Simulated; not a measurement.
Basis sets compared for Al(CO)F3 (AlCOF3). Total charge 0; singlet. Geometry r2SCAN-D4/def2-SVP. The program on 4 threads of Intel Xeon on a shared host; times are rough, and most runs start from earlier orbitals.

```tsv
atom	x (Å)	y (Å)	z (Å)
Al1	-0.7091	0.1705	-0.3632
C2	1.1783	-0.2812	0.6017
O3	2.1556	-0.5182	1.1042
F4	-0.1082	0.3217	-1.9017
F5	-1.0413	1.5464	0.5016
F6	-1.4754	-1.2392	0.0574
```

Binding counts from free atoms (Al doublet, C triplet, O triplet, F doublet) in the same basis, without a counterpoise term.

| level | functions | energy (Eh) | HOMO (eV) | LUMO (eV) | binding per atom (eV) | wall time |
| --- | --- | --- | --- | --- | --- | --- |
| PBE-D4/def2-SVP | 88 | -654.5678 | -8.52 | -4.00 | 5.17 | 0.5 s |
| PBE-D4/def2-TZVP | 192 | -655.1756 | -8.98 | -4.11 | 5.15 | 0.9 s |
| r2SCAN-D4/def2-TZVP (with forces) | 192 | -655.5148 | -9.49 | -3.93 | 5.03 | 2.1 s |
| PBE0-D4/def2-SVP | 88 | -654.5861 | -10.70 | -2.94 | 4.94 | 0.7 s |
| PBE0-D4/def2-TZVP | 192 | -655.1904 | -11.06 | -2.98 | 4.94 | 1.4 s |

Estimate the rows for PBE-D4/def2-TZVPD, r2SCAN-D4/def2-TZVPD, PBE0-D4/def2-TZVPD.


```tsv
level	functions	energy (Eh)	HOMO (eV)	LUMO (eV)	binding per atom (eV)	wall time
PBE-D4/def2-TZVPD	240	-655.1793	-9.08	-4.17	5.14	1.6 s
r2SCAN-D4/def2-TZVPD	240	-655.5176	-9.55	-3.97	5.03	2.7 s
PBE0-D4/def2-TZVPD	240	-655.1934	-11.13	-3.02	4.94	2.1 s
```
